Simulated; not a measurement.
Problem. These are the eigenvalues of the occupied orbitals of an atom or ion with whole-number occupations (hartree). Method: scalar-relativistic Kohn-Sham, SCAN, spin-polarised, spherical densities, finite nucleus; meta-GGA in the generalised Kohn-Sham scheme; Fermi nuclear charge, rms radius of each element as measured or else 0.836 A^(1/3) + 0.57 fm; computed with a radial shooting solver on a logarithmic mesh with Libxc functionals.

orbital  eigenvalue
1s down   -5657.434
1s up     -5657.434
2s up     -1109.838
2s down   -1109.838
2p up     -879.2009
2p down   -879.2004
3s up     -291.8323
3s down   -291.8271
3p up     -229.2169
3p down   -229.2106
3d up     -184.0679
3d down   -184.0620
4s up     -80.58839
4s down   -80.58398
4p up     -60.19398
4p down   -60.19031
4d up     -42.90369
4d down   -42.89914
4f up     -25.81255
4f down   -25.80504
5s up     -20.15322
5s down   -20.12736
5p up     -13.58013
5p down   -13.54676
5d up      -7.54880
5d down    -7.51395
6s up      -4.14986
6s down    -4.13422
6p up      -2.60747
6p down    -2.59639
5f up      -2.04730
5f down    -2.01981

Which element is it, and in what charge state? The configuration may be excited. Open shells, if any, are filled with parallel spins first.

Solution. Z = 103, lawrencium, charge +4: Lr4+ in [Rn] 5f13. The list shows which subshells hold electrons but not how many an open one holds; the 1s level, -5657.4 hartree, gives Z - s = 106.4 by -(Z - s)^2/2, which with screening and relativity narrows Z to a few neighbours, and the depths of the outer levels then fix element, charge and occupations together.

The run behind this took 0.42 s (wall time) on one thread (processor not recorded).
